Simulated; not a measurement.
C4H5B, SMILES `B1C=CC=C1` (excited triplet) (charge 0, multiplicity 3). This triplet is an excited state, 1.06 eV above the relaxed singlet at the level frozen-core CCSD(T)/cc-pVTZ // B3LYP-D3(BJ)/def2-TZVP.

Z-matrix (Å, degrees):
```
C
H 1 1.0822
C 1 1.3870 2 124.09
H 3 1.0822 1 124.09 2 0.00
C 3 1.4362 4 125.19 1 -180.00
H 5 1.0827 3 121.13 4 0.00
C 1 1.4362 2 125.19 3 -180.00
H 7 1.0827 1 121.13 2 -0.01
B 7 1.5404 8 130.85 1 179.99
H 9 1.1876 7 128.74 8 0.01
```
Charge 0, spin multiplicity 3.

Q: Give the natural occupations of the active orbitals, the CASSCF energy and the corrected energy for frozen-core fic-MRCISD+Q@CASSCF(6e,6o)/cc-pVTZ // B3LYP-D3(BJ)/def2-TZVP run with an electronic-structure code.

A: 
```yaml
natural_occupations: 1.98, 1.93, 1.01, 0.99, 0.07, 0.02
CASSCF energy: -179.0992 Ha
corrected_energy: -179.7852 Ha
weight_of_the_reference: 0.855
```
